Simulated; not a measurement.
A thermochemical cycle in electronic energies (no zero-point or thermal terms), species as SMILES, kcal/mol. Geometries: B3LYP-D3(BJ)/def2-TZVP minima from the program, one conformer each, not searched for the lowest. Correlated levels leave the core frozen unless marked. UHF or UKS for open shells. Spin-orbit coupling is left out. No relativistic terms. CBS(X,Y): correlation extrapolated as X^-3; Hartree-Fock from the larger set. The bracket is a focal-point correction in the basis named. Anions need diffuse functions, of which def2-TZVPD holds fewer than the aug- sets.

```
step                                                                                                    RI-MP2/CBS(aug-cc-pV(T+d)Z,aug-cc-pV(Q+d)Z)+[CCSD(T)-MP2]/aug-cc-pV(T+d)Z  r2SCAN-D4/def2-TZVPD (unnamed code + dftd4)
------------------------------------------------------------------------------------------------------  ----------------------------------------------------------------------------------  -------------------------------------
electron affinity EA, positive where the anion is bound: [CH2][SiH2]O[SiH3] + e- → [CH2-][SiH2]O[SiH3]                                                                                36.4                                   32.1
deprotonation energy A: C[SiH2]O[SiH3] → [CH2-][SiH2]O[SiH3] + H+                                                                                                                    386.5                                  385.5
ionisation of the H atom at the same level, IE                                                                                                                                       313.7                                  313.7
```

### Question
Find the bond energy D: C[SiH2]O[SiH3] -> [CH2][SiH2]O[SiH3] + H atom.

### Answer
Breaking the bond, ionising the H atom and attaching the electron to the radical add up to the deprotonation, A = D + IE - EA. At RI-MP2/CBS(aug-cc-pV(T+d)Z,aug-cc-pV(Q+d)Z)+[CCSD(T)-MP2]/aug-cc-pV(T+d)Z: D = A - IE + EA = 386.5 - 313.7 + 36.4 = 109.2. At r2SCAN-D4/def2-TZVPD: D = A - IE + EA = 385.5 - 313.7 + 32.1 = 103.9. The functional differs from the first level by -5.3 in D, -4.3 in EA and -1.0 in A; for EA and A the gap mixes functional and basis. The site is the one shown; other sites or isomers of the anion may lie lower.
